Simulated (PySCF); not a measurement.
# Radial density of Rn⁵²⁺ (radon, charge +52)

UHF, [Ar] 3d10 4s2 4p4, high-spin 3P determinant. Calculation: PySCF 2.14, in an uncontracted even-tempered set (17 s from 6.6 bohr⁻², ratio 2.5; 11 p from 8.6 bohr⁻², ratio 2.5; 8 d from 15 bohr⁻², ratio 2.5; 4 f from 45 bohr⁻², ratio 2.7; 4 g from 67 bohr⁻², ratio 2.7); the non-relativistic Hamiltonian (point nucleus).

| r (bohr) | 4πr²ρ (e/bohr) | 4πr²(ρα − ρβ) |
| --- | --- | --- |
| 0.000327 | 0.5826 | 0.0000 |
| 0.000550 | 1.586 | 0.0000 |
| 0.000925 | 4.207 | 0.0001 |
| 0.00156 | 10.68 | 0.0003 |
| 0.00262 | 25.18 | 0.0016 |
| 0.00440 | 52.49 | 0.0088 |
| 0.00740 | 89.29 | 0.0502 |
| 0.0125 | 111.2 | 0.2503 |
| 0.0209 | 103.0 | 0.9032 |
| 0.0352 | 125.9 | 1.6714 |
| 0.0593 | 151.6 | 0.3754 |
| 0.0997 | 122.0 | 1.7568 |
| 0.168 | 120.9 | 1.3496 |
| 0.282 | 34.64 | 5.7245 |
| 0.474 | 11.39 | 3.7472 |
| 0.798 | 0.09004 | 0.0230 |

A non-relativistic calculation at this Z misses sizeable relativistic shifts. Spin-orbit coupling is strong in this species (close to jj coupling), so the high-spin LS determinant is a model state, not a physical level.
